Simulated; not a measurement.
The numbers below are computed, except where a source is named.
Lv IX, 108 electrons, occupied as [Rn] 5f14 6d8 (not the ground configuration).

Code: a radial shooting solver on a logarithmic mesh with Libxc functionals. Model: scalar-relativistic Kohn-Sham, PBEsol, spin-polarised, spherical densities, finite nucleus; open shells are filled with parallel spins first (spin-orbit coupling, left out, can overturn this in heavy ions); Fermi nuclear charge, rms radius 6.12 fm (estimated from 0.836 A^(1/3) + 0.57 fm).

Energy parts (hartree):
| part | energy |
|---|---|
| total | -51617.9802 |
| kinetic | 70667.8398 |
| electron-nucleus | -139254.3231 |
| Hartree | 17684.5632 |
| exchange-correlation | -716.0600 |

Orbitals (lengths in bohr, moments of r in powers of bohr; <r^-3> diverges for s and p1/2; r(max) is where P^2 peaks; r(90%) holds 90 % of the orbital's charge):
| orbital | occ. | eigenvalue (hartree) | <r^-3> | r(max) | <r^2> | r(90%) |
|---|---|---|---|---|---|---|
| 1s down | 1 | -7792.161 | - | 0.004749 | 0.0001234 | 0.0176 |
| 1s up | 1 | -7792.161 | - | 0.004749 | 0.0001234 | 0.0176 |
| 2s up | 1 | -1618.967 | - | 0.03187 | 0.001785 | 0.0611 |
| 2s down | 1 | -1618.962 | - | 0.03187 | 0.001785 | 0.0611 |
| 2p up | 3 | -1183.949 | 138300 | 0.03033 | 0.001944 | 0.0654 |
| 2p down | 3 | -1183.944 | 138300 | 0.03033 | 0.001944 | 0.0654 |
| 3s up | 1 | -440.8246 | - | 0.09306 | 0.01172 | 0.149 |
| 3s down | 1 | -440.8222 | - | 0.09306 | 0.01172 | 0.149 |
| 3p up | 3 | -325.3876 | 36970 | 0.1030 | 0.01456 | 0.168 |
| 3p down | 3 | -325.3852 | 36970 | 0.1030 | 0.01456 | 0.168 |
| 3d up | 5 | -260.5465 | 3062 | 0.08572 | 0.01255 | 0.160 |
| 3d down | 5 | -260.5427 | 3062 | 0.08572 | 0.01255 | 0.160 |
| 4s up | 1 | -131.2164 | - | 0.2067 | 0.05227 | 0.308 |
| 4s down | 1 | -131.2121 | - | 0.2067 | 0.05227 | 0.308 |
| 4p up | 3 | -93.92975 | 10910 | 0.2348 | 0.06801 | 0.352 |
| 4p down | 3 | -93.92595 | 10910 | 0.2348 | 0.06801 | 0.352 |
| 4d up | 5 | -69.31092 | 856.0 | 0.2379 | 0.07353 | 0.372 |
| 4d down | 5 | -69.30646 | 856.0 | 0.2379 | 0.07353 | 0.372 |
| 4f up | 7 | -47.15331 | 200.9 | 0.1997 | 0.06582 | 0.363 |
| 4f down | 7 | -47.14901 | 200.9 | 0.1997 | 0.06582 | 0.363 |
| 5s up | 1 | -38.30911 | - | 0.4099 | 0.1987 | 0.592 |
| 5s down | 1 | -38.30005 | - | 0.4099 | 0.1987 | 0.592 |
| 5p up | 3 | -25.75962 | 3213 | 0.4749 | 0.2721 | 0.696 |
| 5p down | 3 | -25.75145 | 3212 | 0.4749 | 0.2721 | 0.696 |
| 5d up | 5 | -16.65236 | 225.9 | 0.5210 | 0.3453 | 0.793 |
| 5d down | 5 | -16.64401 | 225.9 | 0.5210 | 0.3451 | 0.793 |
| 6s up | 1 | -10.78333 | - | 0.7987 | 0.7801 | 1.17 |
| 6s down | 1 | -10.75548 | - | 0.7978 | 0.7772 | 1.17 |
| 5f up | 7 | -8.40960 | 40.86 | 0.5653 | 0.4692 | 0.951 |
| 5f down | 7 | -8.39679 | 40.95 | 0.5653 | 0.4676 | 0.948 |
| 6p up | 3 | -7.17947 | 735.9 | 0.9687 | 1.185 | 1.45 |
| 6p down | 3 | -7.13070 | 742.2 | 0.9667 | 1.181 | 1.45 |
| 6d up | 5 | -4.53323 | 40.36 | 1.180 | 1.860 | 1.84 |
| 6d down | 3 | -4.47386 | 40.51 | 1.178 | 1.863 | 1.84 |

The highest occupied level is 6d down at -121.74 eV. The electron density at the nucleus is 5.906e+07 e/bohr^3 (large components only). Summed over all electrons, <r^2> = 38.00 bohr^2, which gives a Langevin (diamagnetic) susceptibility term of -30.1 x 10^-6 cm^3/mol.

The calculation behind this needed 0.34 s on one thread (processor not recorded).
